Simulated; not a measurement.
The terbium ion Tb2+, configuration [Xe] 4f8.5 6s0.5 (fractional occupations, a model configuration). Method: scalar-relativistic Kohn-Sham, LDA (Slater exchange, Perdew-Wang correlation), spin-polarised, spherical densities, point nucleus; open shells are filled with parallel spins first (spin-orbit coupling, left out, can overturn this in heavy ions); computed with a radial shooting solver on a logarithmic mesh with Libxc functionals.

Radial electron density D(r) = 4 pi r^2 rho(r):

```
   r/bohr * D(r) (the largest magnitude, 115, reaches the edge; | marks zero)
 0.002997 |          *
 0.003489 |             *
 0.004062 |                *
 0.004729 |                   *
 0.005505 |                       *
 0.006409 |                          *
 0.007461 |                              *
 0.008686 |                                  *
  0.01011 |                                     *
  0.01177 |                                       *
  0.01359 |                                        *
  0.01583 |                                         *
  0.01842 |                                        *
  0.02145 |                                      *
  0.02497 |                                    *
  0.02907 |                                    *
  0.03384 |                                     *
   0.0394 |                                         *
  0.04586 |                                              *
  0.05339 |                                                   *
  0.06216 |                                                      *
  0.07236 |                                                      *
  0.08424 |                                                  *
  0.09729 |                                             *
   0.1133 |                                         *
   0.1319 |                                         *
   0.1535 |                                             *
   0.1787 |                                                *
    0.208 |                                              *
   0.2422 |                                      *
   0.2819 |                            *
   0.3282 |                     *
   0.3821 |                    *
   0.4448 |                       *
   0.5178 |                        *
   0.6029 |                     *
   0.6962 |                *
   0.8105 |           *
   0.9436 |       *
    1.098 |      *
    1.279 |    *
    1.489 |   *
    1.733 |  *
    2.018 | *
    2.349 |*
    2.734 *
    3.183 *
    3.706 *
     4.28 *
    4.982 *
      5.8 *
    6.753 *
    7.861 *
```

D(r) has 4 maxima, at r = 0.0148, 0.0663, 0.185, 0.506 bohr, and minima at 0.0284, 0.122, 0.361 bohr, inside which lie 1.93, 11.17, 29.36 electrons.

The calculation behind this took 0.44 s of wall time on one thread (processor not recorded).
